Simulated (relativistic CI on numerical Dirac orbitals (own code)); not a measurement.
**Cm16+: sensitivity of the levels to the model**

Base calculation: Dirac-Coulomb-Breit CI, orbitals from a KLI potential per configuration, model QED (radiative potential, 1s self-energy scaled to tabulated hydrogen-like ionisation energies), unscaled Slater integrals.

CI space (outside the closed core [Kr] 4d10 4f14 5s2): 5p6 5d10 6s2, 5p6 5d10 6s 6p, 5p6 5d10 6s 5f, 5p6 5d10 6s 6d, 5p6 5d9 6s2 5f, 5p6 5d10 6s 6f, 5p6 5d10 5f 6d, 5p6 5d10 6p 6d, 5p6 5d10 6s 6g, 5p6 5d10 6s 7s, 5p6 5d10 5f 5g, 5p6 5d10 5g 6p, 5p6 5d10 6s 5g, 5p6 5d9 6s2 5g, 5p6 5d9 6s2 6p, 5p6 5d10 6s 7p, 5p5 5d10 6s2 5f, 5p6 5d10 5f 6g, 5p6 5d10 6s 7d, 5p6 5d10 5f2, 5p6 5d9 5f3, 5p6 5d10 6p2, 5p6 5d9 5f 6p2, 5p6 5d10 5f 6p, 5p6 5d9 5f2 6p, 5p6 5d10 6d2, 5p6 5d9 5f 6d2, 5p6 5d10 5g2, 5p6 5d9 5f 5g2, 5p6 5d10 6f2, 5p6 5d9 5f 6f2. Double excitations out of closed p, d and f shells are left out; levels of such configurations are missing from the list, as are those of other unlisted configurations, and high levels can miss mixing partners. Some configurations lack a partner that the ground configuration has and come out too high, among them 5p6 5d9 6s2 5g, 5p6 5d9 6s2 6p, 5p5 5d10 6s2 5f.

Variants: (1) one mean potential for all configurations. Shifts of the energy above 5p6 5d10 6s2 1S_0, in cm⁻¹, for the lowest level and the first level of each name with at least 55 % of one term (blank where a level changes its place among those of its configuration and J or its character, or is not in the variant):

| Level | Base | Δ(1) |
| --- | --- | --- |
| 5p6 5d10 6s2 1S_0 | 0 | 0 |
| 5p6 5d10 6s 6p 3P°_0 | 187749 | +116 |
| 5p6 5d10 6s 6p 3P°_1 | 202209 | +163 |
| 5p6 5d10 6s 5f 3F°_2 | 208525 | +996 |
| 5p6 5d10 6s 5f 3F°_3 | 211964 | +991 |
| 5p6 5d10 6s 5f 3F°_4 | 224505 | +923 |
| 5p6 5d10 6s 5f 1F°_3 | 234214 | +944 |
| 5p6 5d10 6s 6p 3P°_2 | 375951 | +379 |
| 5p6 5d10 6s 6p 1P°_1 | 405931 | +499 |
| 5p6 5d10 5f 6p 3G_3 | 443347 | +709 |
| 5p6 5d10 5f2 3H_4 | 446320 | +3660 |
| 5p6 5d10 6p2 3P_0 | 455572 | +754 |
| 5p6 5d10 5f2 3H_5 | 461368 | +3598 |
| 5p6 5d10 5f2 3H_6 | 473310 | +3501 |

At this charge transitions that keep the count of f electrons are usually good to a few per cent. Terms inside the open d or f shell come out 10 to 20 % too wide with unscaled integrals. Levels that differ in their count of f electrons can be misplaced by several ten thousand cm⁻¹, since the correlation energy of f electrons is missing or only estimated; rates across such gaps can be off by orders of magnitude.

Ionisation energy from one configuration of each of the two ions, the ground ones as tabulated or assumed: base 311.232 eV. The NIST ASD value (theoretical) is 311 ± 3 eV.

LS names give the leading component of a level, which can be under half, so a name can repeat, a term be missing and a line seem to break the LS rules.

Run times: of two timed runs behind this, the shorter needed 8.9 s of wall time and the longer 11 s, on one thread of Intel Xeon 6975P-C (Granite Rapids). The hosts were shared with other jobs, which can slow a run.
